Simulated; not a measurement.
Computed with an electronic-structure code on PBE0-D4/def2-TZVP structures; ΔE is electronic, products minus reactants. CCSD(T)/CBS adds triple-zeta CCSD(T) − MP2 to the extrapolated MP2 energy (def2 sets, frozen cores). DFT in def2-TZVPP. HSE06 is defined as in plane-wave codes. For Se outer-core shells are correlated without core-valence functions, which leaves a few kJ/mol of doubt a bond. Scalar relativity is left out up to krypton. Each species was taken in one conformer, which may not be the lowest.

`C[Se][SiH](F)Cl` + silanol → `F[SiH](Cl)O[SiH3]` + `C[SeH]`  (ligand exchange at the Si–Se bond)

```tsv
level	ΔE (kcal/mol)
BLYP-D4	-16.7
HSE06-D4	-15.0
PBE-QIDH	-16.9
r2SCAN	-16.9
CAM-B3LYP	-20.5
HF/def2-TZVPP	-24.1
SCS-MP2/def2-QZVPP	-18.5
MP2/CBS(def2)	-15.9
```

What does CCSD(T)/CBS give? (Best estimate.)

The program gave: -17.3 kcal/mol. The listed levels differ from it by 0.6, 2.3, 0.4, 0.4, -3.2, -6.8, -1.2, 1.4 kcal/mol.

What do rigid-rotor, harmonic-oscillator terms from PBE0-D4/def2-TZVP frequencies (298.15 K, 1 bar) make of the CCSD(T)/CBS value? (Best estimate.)

Computed: ΔZPE = -1.1 kcal/mol, ΔH = -18.5 kcal/mol, ΔS = 14 J/(mol·K), ΔG = -19.5 kcal/mol. Modes under 50 cm⁻¹ make the entropy rough.

Largest T1 diagnostic among the species: 0.011.

Leaving LDA and LC-ωPBE aside and taking each functional with its dispersion term where it has one, the values, not all of them listed here, spread over 7.1 kcal/mol, from BHLYP-D4 to revPBE-D4. LDA lies −1.0 kcal/mol from PBE without D4. From r2SCAN to r2SCAN0 (25 % exact exchange), in def2-TZVPP and without D4, ΔE moves by −0.8 kcal/mol.

CCSD(T)/CBS has its own doubt, a few kJ/mol and more with outer-core shells, so smaller differences from it don't rank the levels.

Wall times of runs on species here (6 to 9 atoms): revPBE-D4/def2-TZVPP single point (4 runs), 0.8 to 4 s each; PBE0-D4/def2-TZVPP single point (4 runs), 1 to 7 s each; MP2/def2-QZVPP single point (4 runs), 4.3 to 44 s each; PBE0-D4/def2-TZVP vibrational analysis (4 runs), 22 s to 5.1 min each. They ran on 2 to 4 threads of Arm Neoverse V2 (where recorded). Some hosts were shared with other jobs. The program was a development build.
